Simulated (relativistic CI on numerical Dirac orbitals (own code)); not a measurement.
**Slater and spin-orbit integrals, Ac⁸⁰⁺**

Method of calculation: Dirac-Coulomb-Breit CI, orbitals from a KLI potential per configuration, model QED, unscaled Slater integrals (own radial code, finite nucleus).

Slater integrals F^k, G^k are unscaled and averaged over j, outside the closed core 1s2; ζ comes from projecting the Hamiltonian with its Breit term on Σ l·s of the shell.

- 2s²2p⁵: ζ(2p) = 1.7886e+07 cm⁻¹; <r>(2p) = 0.05354, <r^2>(2p) = 0.003534 (bohr units).
- 2s²2p⁴3s: F^2(2p,2p) = 1.7306e+06, ζ(2p) = 1.8056e+07, G^1(2p,3s) = 194060 cm⁻¹; <r>(2p) = 0.05331, <r^2>(2p) = 0.003503, <r>(3s) = 0.1404, <r^2>(3s) = 0.02265 (bohr units).
- 2s²2p⁴3p: F^2(2p,2p) = 1.7298e+06, ζ(2p) = 1.8055e+07, F^2(2p,3p) = 501490, G^0(2p,3p) = 208190, G^2(2p,3p) = 221250, ζ(3p) = 5.1022e+06 cm⁻¹; <r>(2p) = 0.05334, <r^2>(2p) = 0.003506, <r>(3p) = 0.1394, <r^2>(3p) = 0.02263 (bohr units).

Averages of the first 10 configurations, taken without configuration mixing, which lowers the lowest level and can move excited configurations by several eV; other configurations of the list can lie among them:

```json
{"Configuration": "2s²2p⁵", "Parity": "odd", "States": "6", "Average energy above the lowest level (eV)": "1110.4"}
{"Configuration": "2s2p⁶", "Parity": "even", "States": "2", "Average energy above the lowest level (eV)": "3978.5"}
{"Configuration": "2s²2p⁴3s", "Parity": "even", "States": "30", "Average energy above the lowest level (eV)": "14493.3"}
{"Configuration": "2s²2p⁴3p", "Parity": "odd", "States": "90", "Average energy above the lowest level (eV)": "15313.5"}
{"Configuration": "2p⁶3s", "Parity": "even", "States": "2", "Average energy above the lowest level (eV)": "20230.4"}
{"Configuration": "2s²2p⁴3d", "Parity": "even", "States": "150", "Average energy above the lowest level (eV)": "15942.0"}
{"Configuration": "2p⁶3p", "Parity": "odd", "States": "6", "Average energy above the lowest level (eV)": "21033.7"}
{"Configuration": "2p⁶3d", "Parity": "even", "States": "10", "Average energy above the lowest level (eV)": "21662.8"}
{"Configuration": "2s2p⁵3s", "Parity": "odd", "States": "24", "Average energy above the lowest level (eV)": "17322.2"}
{"Configuration": "2s2p⁵3p", "Parity": "even", "States": "72", "Average energy above the lowest level (eV)": "18133.9"}
```

The calculation behind this took 0.39 s (wall time) on one thread (processor not recorded).
